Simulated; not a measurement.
One start relaxed at several levels (unnamed code in def2-TZVP; the program runs unrestricted): VS, multiplicity 6.

```xyz
2

V     -0.0336    -0.0038    -1.1635
S      0.0336     0.0038     1.1635
```
Charge 0, spin multiplicity 6.

Bonds are judged by distance (1.2 times the sum of covalent radii, 1.32 for bridging hydrogen, 1.5 where pieces are held stiffly; atoms across a flat four-ring of two O, N, S or halogen bridges, and doubly bridged s-block atoms, are not joined).

The multiplicity alone is fixed; the levels may sit in different spatial states. CCSD(T) was run as well and is left out as doubtful (T1 = 0.059).

| level | first stationary point | lowering from it (kcal/mol) | final structure | point group | S–V bonds (Å) | lowest mode (cm⁻¹) | rough cost (core-s, shared machine) |
|---|---|---|---|---|---|---|---|
| PBE | minimum | 0.0 | same bonds | C∞v | 2.289 | 383 | 30 |
| r2SCAN | minimum | 0.0 | same bonds | C∞v | 2.301 | 382 | 90 |
| B3LYP (VWN5) | minimum | 0.0 | same bonds | C∞v | 2.324 | 370 | 30 |
| PBE0 | minimum | 0.0 | same bonds | C∞v | ___ | ___ | 30 |

Estimate the withheld PBE0 entries.


- PBE0, S–V bonds (Å): 2.304
- PBE0, lowest mode (cm⁻¹): 381

PBE: At this level the state lies 43.5 kcal/mol above the end found at multiplicity 4, a state with doubts of its own.
PBE, r2SCAN: At the end point <S²> = 8.78.
r2SCAN: At this level the state lies 36.3 kcal/mol above the end found at multiplicity 4, a state with doubts of its own.
B3LYP (VWN5): At this level the state lies 33.2 kcal/mol above the end found at multiplicity 4, a state with doubts of its own.
B3LYP (VWN5): At the end point <S²> = 8.76.
PBE0: At this level the state lies 31.3 kcal/mol above the end found at multiplicity 4, a state with doubts of its own.
PBE0: At the end point <S²> = 8.77.
